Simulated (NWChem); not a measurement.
```csv
,SMILES,formula,geometry optimised at
A,[NH]([Al]([F])[F])C,CH4AlF2N,PBE-D3(BJ)/def2-SVP
B,[Zn]([CH3])[CH3],C2H6Zn,PBE0/def2-SVP
C,O1CO[SiH]1O,CH4O3Si,PBE-D3(BJ)/def2-SVP
D,OB(Cl)Cl,BHOCl2,PBE0/def2-SVP
```

Problem. Rank by dipole moment, lowest first, as NWChem gives it at OLYP/def2-SVP. Flexible species stand in one conformer each, which need not be the lowest.

Solution. B (0.00 D), C (1.04 D), D (1.91 D), A (2.50 D)
